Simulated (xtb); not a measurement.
xtb input:

```bash
xtb mol.xyz --gfn 1 --sp --chrg -1 --uhf 0
```
mol.xyz:
```
9

C      1.54950262     0.03541386    -0.03666936
C      0.07274314     0.11773600     0.06451624
C     -0.96170164     0.80437000     0.49431824
C     -1.13702037    -0.61306389    -0.30810985
H      1.94832719    -0.87013057     0.44491615
H      1.89228484     0.00110116    -1.08181019
H      2.02253847     0.90412733     0.44170104
H     -1.47315837    -1.50156545     0.24513677
H     -1.53113469    -0.60026836    -1.33427542
```

Problem. Predict the final energy.

Solution. -11.19569 Eh (GFN1-xTB).
